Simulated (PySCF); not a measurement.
Ga(F)(OH)2(OH2) (FGaH4O3), SMILES O.[OH][Ga]([OH])[F] (of its parts, which are bonded in the computed structure), neutral, multiplicity 1. Atoms are numbered in the order given.

```xyz
9

Ga     0.1707    -0.1206    -0.1109
F      1.2706     1.2122     0.3415
O      0.6333    -1.8313     0.1954
H      1.4053    -1.8740     0.7893
O     -1.0593     0.2831    -1.3999
H     -1.2468    -0.4632    -1.9964
O     -1.3307     0.6521     1.1805
H     -1.8781     0.8030     0.3651
H     -0.9535     1.5309     1.3991
```

The structure is a stationary point at PBE-D3(BJ)/def2-SVP. The values are those of a single conformer.

All values below come from PBE-D3(BJ)/def2-SVP in PySCF 2.14.0.

Frequencies are harmonic and unscaled.

```csv
mode,ν (cm⁻¹),IR (km/mol),moving atoms (share of kinetic energy)
1,74,0.4,"O 43 %, F 28 %, H 18 %, Ga 11 %"
2,128,4.6,"O 80 %, H 9 %"
3,158,28.2,"O 53 %, H 18 %, F 18 %, Ga 12 %"
4,174,21.5,"O 40 %, F 33 %, Ga 19 %, H 8 %"
5,221,66.3,"O 47 %, Ga 26 %, F 15 %, H 12 %"
6,239,87.2,"H 82 %, O 14 %"
7,254,51.7,H 88 %
8,319,39.7,"O 71 %, Ga 16 %, H 12 %"
9,407,72.1,"H 91 %, O 8 %"
10,602,109.9,"H 62 %, F 24 %, O 14 %"
11,611,59.5,"O 65 %, F 20 %, H 14 %"
12,672,138.8,"O 45 %, F 26 %, Ga 21 %"
13,703,70.4,"O 53 %, Ga 25 %, F 13 %, H 9 %"
14,774,167.0,"H 82 %, O 15 %"
15,808,85.8,H 94 %
16,844,123.4,H 90 %
17,1568,56.7,H 93 %
18,3438,132.5,H 95 %
19,3676,113.9,H 94 %
20,3736,49.7,H 94 %
21,3755,48.2,H 94 %
```
